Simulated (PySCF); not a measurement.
Geometry (Å), X unknown:
| atom | x | y | z |
| --- | --- | --- | --- |
| X1 | 0.00 | -0.01 | 0.00 |
| N2 | -0.11 | 0.07 | 2.05 |
| H3 | -0.94 | -0.19 | 2.58 |
| H4 | 0.63 | 0.30 | 2.71 |
| N5 | 1.96 | 0.05 | -0.59 |
| H6 | 2.54 | -0.71 | -0.93 |
| H7 | 2.49 | 0.92 | -0.66 |
| N8 | -0.96 | 1.61 | -0.82 |
| H9 | -0.83 | 1.90 | -1.79 |
| H10 | -1.57 | 2.28 | -0.37 |
| N11 | -0.88 | -1.75 | -0.62 |
| H12 | -0.78 | -2.64 | -0.13 |
| H13 | -1.52 | -1.90 | -1.40 |

Total charge 0, multiplicity 1, PBE0-D3(BJ)/def2-SVP geometry.

GIAO shieldings of the other atoms, PBE0, x2c-TZVPall-2c with free s on X and pcSseg-1 elsewhere, two-component X2C with screened spin–orbit coupling, gas phase (PySCF).

```json
{"atoms": "N2/N5/N8/N11", "spin-free (ppm)": "150.5", "with spin–orbit (ppm)": "116.3"}
{"atoms": "H3/H4/H6/H7/H9/H10/H12/H13", "spin-free (ppm)": "28.02", "with spin–orbit (ppm)": "27.81"}
```

The difference holds spin–orbit coupling.

Task: What is X, and roughly what is its own shielding with spin–orbit coupling?

Result: X is hafnium (Hf); σ = 6575 ppm at X1. The compound is Hf(NH2)4 ([NH2][Hf]([NH2])([NH2])[NH2], H$_{8}$HfN$_{4}$).

Timing: of two timed runs behind this (inputs of 13 atoms), the shorter needed 68 s of wall time and the longer 4.9 min, on one thread of Arm Neoverse V2. The hosts were shared with other jobs, which can slow a run.
